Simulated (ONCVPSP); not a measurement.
## Pseudopotential generation for Ra (Z = 88): ONCV, PBEsol, scalar-relativistic.

radium (Ra), optimised norm-conserving Vanderbilt (ONCV), made with ONCVPSP 4.0.1 (PBEsol, scalar-relativistic). Core [Xe] 4f14 5d10, reference 6s2 6p6 7s2. Waves: 6s+7s: rc 2.55 bohr, ncon 3, nbas 7, qcut 2.6 1/bohr, 2 projectors; 6p: rc 3.50 bohr, ncon 5, nbas 8, qcut 4.6 1/bohr, 3 projectors, debl 2.1 Ha; d scattering state at 0.2 Ha: rc 2.55 bohr, ncon 4, nbas 8, qcut 3.8 1/bohr, local. Local part: the d channel. Core correction: Teter function, fcfact 5.5, rcfact 1.3.

In the d channel the program set the typed energies aside and used 0.050 Ha.

Poles of the logarithmic derivatives, all-electron (AE) and pseudo (PS). s: poles at -1.1, 3.1 (AE) and -1.1, 2.3 (PS) Ha. p: poles at -0.5, 1.5, 4.5 (AE) and -0.5, 1.5, 4.5 (PS) Ha. d: poles at -2.5, 1.3 (AE) and 1.2, 4.9 (PS) Ha. Test radii: s 2.59, p 3.55, d 2.59 bohr.

- Cutoffs needed: 4.1 Ha and 22 Ha (the cutoffs (Ha) at which the residual kinetic energy of the hardest occupied pseudo-wave falls to 1 and 0.1 mHa per electron)
- Ghost test: no bound ghost flagged; no localised positive-energy state flagged
- Largest excitation error: -20 meV (all-electron minus pseudo) for 6s2 6p6 6d1 7s0, out of 4 test configurations
- rms error of d²Exc/dni dnj: 6.18 mHa without and 0.78 mHa with the model core

Cost: the ONCVPSP run behind this took 6.7 s (wall time) on one thread (processor not recorded).
